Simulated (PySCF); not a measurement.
PySCF input:

```python
from pyscf import gto, scf, dft

mol = gto.M(
    atom='''
    O     0.00000000    0.00000000    0.00000000
    B    -1.16475675   -0.65077146    0.00373208
    H    -1.67657657   -0.90969153   -1.04264628
    H    -1.64842851   -0.94805122    1.05330018
    B     1.16475675    0.65077146   -0.00373208
    H     1.15140749    1.84376938    0.01828126
    H     2.17359758    0.01397338   -0.02893516
    ''',
    basis='def2-tzvpd',
    charge=0,
    spin=0,
    verbose=4,
)

mf = dft.RKS(mol, xc='m062x').density_fit(auxbasis='def2-universal-jkfit')
mf.grids.level = 4
mf.conv_tol = 1e-9
mf.max_cycle = 100
mf.max_memory = 1500
mf.kernel()
if not mf.converged:
    mf = mf.newton()
    mf.kernel(mf.make_rdm1())
mf.analyze()
```

Predict the final energy.

-127.37540 Eh (M06-2X/def2-TZVPD).
